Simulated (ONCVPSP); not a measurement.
**PBE ONCV dataset for actinium, scalar-relativistic all-electron reference.**

Input for ONCVPSP 4.0.1:

```
# ATOM AND REFERENCE CONFIGURATION
# atsym  z   nc   nv     iexc    psfile
  Ac 89.00   13    5        4      upf
#
#   n    l    f
    1    0    2.00
    2    0    2.00
    2    1    6.00
    3    0    2.00
    3    1    6.00
    3    2   10.00
    4    0    2.00
    4    1    6.00
    4    2   10.00
    4    3   14.00
    5    0    2.00
    5    1    6.00
    5    2   10.00
    6    0    2.00
    6    1    6.00
    6    2    1.00
    7    0    1.50
    7    1    0.50
#
# PSEUDOPOTENTIAL AND OPTIMIZATION
# lmax
    3
#
#   l,   rc,      ep,       ncon, nbas, qcut
    0    2.25    0.00    4    8    6.90
    1    3.65    0.00    4    7    3.80
    2    3.60    0.00    4    9    4.00
    3    3.25    0.04    4    8    3.00
#
# LOCAL POTENTIAL
# lloc, lpopt,  rc(5),   dvloc0
    4    5    1.85    0.00
#
# VANDERBILT-KLEINMAN-BYLANDER PROJECTORs
# l, nproj, debl
    0    2    2.70
    1    2    3.00
    2    2    2.40
    3    1    3.70
#
# MODEL CORE CHARGE
# icmod, fcfact, rcfact
    1    0.55    0.00
#
# LOG DERIVATIVE ANALYSIS
# epsh1, epsh2, depsh
   -3.00    5.00    0.02
#
# OUTPUT GRID
# rlmax, drl
    6.00    0.01
#
# TEST CONFIGURATIONS
# ncnf
    4
# nvcnf
#   n    l    f
    5
    6    0    2.00
    6    1    6.00
    6    2    1.00
    7    0    2.00
    7    1    0.00
#
    5
    6    0    2.00
    6    1    6.00
    6    2    1.00
    7    0    1.00
    7    1    0.00
#
    5
    6    0    2.00
    6    1    6.00
    6    2    1.00
    7    0    0.00
    7    1    0.00
#
    5
    6    0    2.00
    6    1    6.00
    6    2    2.00
    7    0    0.00
    7    1    0.00
#
```

Command:

```bash
oncvpsp.x < Ac.dat > Ac.out
```

The program printed (shortened: citation, most of the input echo, consistency checks and plot data are left out):

```
ONCVPSP  (Optimized Norm-Conservinng Vanderbilt PSeudopotential)
scalar-relativistic version 4.0.1

#   n    l    f        energy (Ha)
    1    0    2.00    -3.9367847E+03
    2    0    2.00    -7.2677164E+02
    2    1    6.00    -6.0998791E+02
    3    0    2.00    -1.8125200E+02
    3    1    6.00    -1.4856343E+02
    3    2   10.00    -1.1883601E+02
    4    0    2.00    -4.5056308E+01
    4    1    6.00    -3.4370199E+01
    4    2   10.00    -2.3149353E+01
    4    3   14.00    -1.1077759E+01
    5    0    2.00    -9.6821151E+00
    5    1    6.00    -6.4609441E+00
    5    2   10.00    -2.9694876E+00
    6    0    2.00    -1.5162744E+00
    6    1    6.00    -7.6357924E-01
    6    2    1.00    -1.0067643E-01
    7    0    1.50    -1.5934324E-01
    7    1    0.50    -5.4896485E-02

Reference configufation results
  iterations    25
  all-electron total energy (Ha)   -2.57038252D+04

Begin loop to  construct optimized pseudo wave functions
and semi-local pseudopoentials for all angular momenta

Calculating optimized projector #   1

 for l=   0

    Fraction of norm inside rc  0.895503
    Optimizing pswf for qcut=   6.91 a_B^-1,  ecut=  23.84 Ha
    Residual kinetic energy error=  2.28D-08 Ha
 ERROR pspot:  first pseudo wave function has node,          program will stop
 ERROR pspot: try changing psp parameters for this l
```

The run stopped because the optimised pseudo-wave of the first projector has a node, so the radial equation cannot be inverted for a potential.

The run took about 0.19 s on one core of a shared server CPU.
